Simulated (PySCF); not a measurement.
Match the calculated data to a structure.

All candidates are C8H6O.

- Polarisability: 93.3 au [CAM-B3LYP/def2-SVPD]
- Triplet: lowest triplet excitation (Tamm–Dancoff): 2.32 eV [TDA CAM-B3LYP/def2-SVPD]
- UV, first state: lowest singlet excitation: 3.98 eV (312 nm, f = 0.108) [TDDFT CAM-B3LYP/def2-SVPD]
- 13C NMR: chemical shifts (computed TMS as zero) by class: 139.1 (2 C), 130.3 (2 C), 129.3 (2 C), 124.7 (2 C) ppm [GIAO PBE0/pcSseg-1]
- NMR, other nuclei: isotropic shieldings of nuclei other than C and H, by class: 14 (1 O) ppm [GIAO PBE0/pcSseg-1]
- Rotational structure: rotational constants A, B, C: 4.015, 1.622, 1.155 GHz [GFN2-xTB]

Gas-phase values; electronic properties from PySCF, density fitting. Levels stand in brackets. Geometry: GFN2-xTB; no solvent, vibrations or thermal averaging. Each NMR value is the plain mean over a class of atoms that symmetry, rotation or inversion makes alike.

Task: Which candidate is it?
A. `c1ccc2cocc2c1`
B. `C#CC(=C)c1ccoc1`
C. `O=Cc1ccc2c(c1)C2`
D. `c1ccc2occc2c1`
E. `C#CC(=C)c1ccco1`

Result: A. It is `c1ccc2cocc2c1`. Numbering: `[cH:1]1[cH:2][cH:3][c:4]2[cH:5][o:6][cH:7][c:8]2[cH:9]1`. Its formula, C8H6O, gives 6 degrees of unsaturation: 2 rings and 4 π bonds in the structure found (Kekulé form). 8 carbons fall into 4 classes; from least to most shielded: aromatic CH next to a ring oxygen [C5/C7] (139.1 ppm, 2 C), ring-fusion aromatic carbon [C4/C8] (130.3 ppm, 2 C), aromatic CH carbon [C1/C2] (129.3 ppm, 2 C), aromatic CH carbon [C3/C9] (124.7 ppm, 2 C). The other shieldings belong to: 14 ppm, furan-type oxygen [O6]. The optimised geometry has point group C2v and is an asymmetric top.

The others, at the same levels:
- `c1ccc2occc2c1` fails: it has 8 carbon classes against 4; its computed 13C shifts are 160.8 (1 C), 150.7 (1 C), 134.1 (1 C), 128.6 (1 C), 127.9 (1 C), 126.2 (1 C), 116.7 (1 C), 113.2 (1 C) ppm, lowest singlet excitation is 5.19 eV (239 nm, f = 0.051) (against 3.98 eV) and lowest triplet excitation (Tamm–Dancoff) is 3.63 eV (against 2.32 eV).
- `C#CC(=C)c1ccco1` fails: its computed lowest singlet excitation is 4.74 eV (262 nm, f = 0.364) (against 3.98 eV), lowest triplet excitation (Tamm–Dancoff) is 2.75 eV (against 2.32 eV) and static isotropic polarisability is 97.5 au (against 93.3 au).
- `O=Cc1ccc2c(c1)C2` fails: it has 8 carbon classes against 4; its computed 13C shifts are 194.6 (1 C), 143.2 (1 C), 141.4 (1 C), 139.4 (1 C), 134.0 (1 C), 123.5 (1 C), 119.4 (1 C), 24.1 (1 C) ppm, lowest triplet excitation (Tamm–Dancoff) is 3.34 eV (against 2.32 eV) and rotational constant A is 4.881 GHz (against 4.015 GHz).
- `C#CC(=C)c1ccoc1` fails: it has 8 carbon classes against 4; its computed 13C shifts are 148.7 (1 C), 148.5 (1 C), 132.0 (1 C), 127.6 (1 C), 127.6 (1 C), 113.5 (1 C), 87.1 (1 C), 86.6 (1 C) ppm, rotational constant A is 3.548 GHz (against 4.015 GHz) and smallest rotational constant is 0.918 GHz (against 1.155 GHz).

Each candidate is one conformer, not necessarily the lowest. The conformers computed, where there is a choice (atom-mapped SMILES and torsion angles):
- `[CH:1]#[C:2][C:3](=[CH2:4])[c:5]1[cH:6][cH:7][cH:8][o:9]1`: C2–C3–C5–C6 0°
- `[O:1]=[CH:2][c:3]1[cH:4][cH:5][c:6]2[c:7]([cH:8]1)[CH2:9]2`: O1–C2–C3–C4 0°
- `[CH:1]#[C:2][C:3](=[CH2:4])[c:5]1[cH:6][cH:7][o:8][cH:9]1`: C2–C3–C5–C6 180°

Wall times with 15 atoms in the input: PBE0/pcSseg-1 NMR shielding (4 runs), 19 s to 2 min each; TDDFT CAM-B3LYP/def2-SVPD (4 runs), 35 to 63 s each. They ran on one thread of Intel Xeon at 2.5 GHz (where recorded). The times give a sense of scale, and aren't a controlled comparison. Some hosts were shared, so the times are rough.
